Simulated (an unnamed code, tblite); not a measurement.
Cost and result up the ladder for Ru(C5H4Me)(CO)2(SiH3) (C8H10O2RuSi) (22 atoms). Total charge 0; singlet. Geometry: PBE0-D4/def2-SVP.

Cartesian coordinates in Å:
```
Ru 0.476 0.402 0.296
C -1.488 -0.751 0.154
C -2.044 -1.700 1.164
C -1.765 0.639 0.053
C -1.101 1.156 -1.110
C -0.424 0.076 -1.741
C -0.636 -1.094 -0.954
H -1.337 -2.511 1.386
H -2.972 -2.157 0.783
H -2.284 -1.187 2.105
H -2.390 1.211 0.738
H -1.137 2.184 -1.466
H 0.152 0.132 -2.664
H -0.259 -2.090 -1.180
C 1.408 -0.662 1.496
O 1.961 -1.354 2.229
C 0.935 1.942 1.226
O 1.185 2.909 1.793
Si 2.560 0.670 -0.851
H 2.504 1.789 -1.855
H 2.917 -0.565 -1.631
H 3.740 0.961 0.029
```

The unnamed code on 4 threads of Arm Neoverse V2 on a shared host; xTB runs through tblite on one thread. Times are rough, summed over both states, and most runs start from the orbitals of an earlier one. PBE0-D4/def2-TZVP serves as the yardstick here, not as an exact answer. The other state is a doublet.

In the def2 sets Ru takes a core potential; there is no spin–orbit coupling. The xTB rows come from tblite.

Raw xTB energies of ions are shifted by several eV.

| level | functions | vertical IE (eV) | difference from PBE0-D4/def2-TZVP (eV) |
| --- | --- | --- | --- |
| PBE-D4/def2-TZVP | 447 | 8.08 | -0.16 |
| r2SCAN-D4/def2-TZVP | 447 | 8.13 | -0.11 |
| GFN2-xTB | 68 | 12.41 | 4.17 |
| GFN1-xTB | 78 | 13.44 | 5.21 |
| PBE0-D4/def2-TZVP | 447 | 8.24 | 0.00 |

(1) Estimate how long each takes.

Results:

(1) PBE-D4/def2-TZVP 34 s; r2SCAN-D4/def2-TZVP 69 s; PBE0-D4/def2-TZVP 87 s. On shared hardware such times vary by a factor of up to 3.

Wall-clock times with 22 atoms in the input: PBE-D4/def2-TZVP single point in the unnamed code (2 runs), 10 to 24 s each on 4 threads; r2SCAN-D4/def2-TZVP single point in the unnamed code (2 runs), 19 to 50 s each on 4 threads; PBE0-D4/def2-TZVP single point in the unnamed code (2 runs), 22 to 66 s each on 4 threads. They ran on Arm Neoverse V2. Each time covers all that its run computed. The machines were shared, so the times are rough. The unnamed code was a development build.
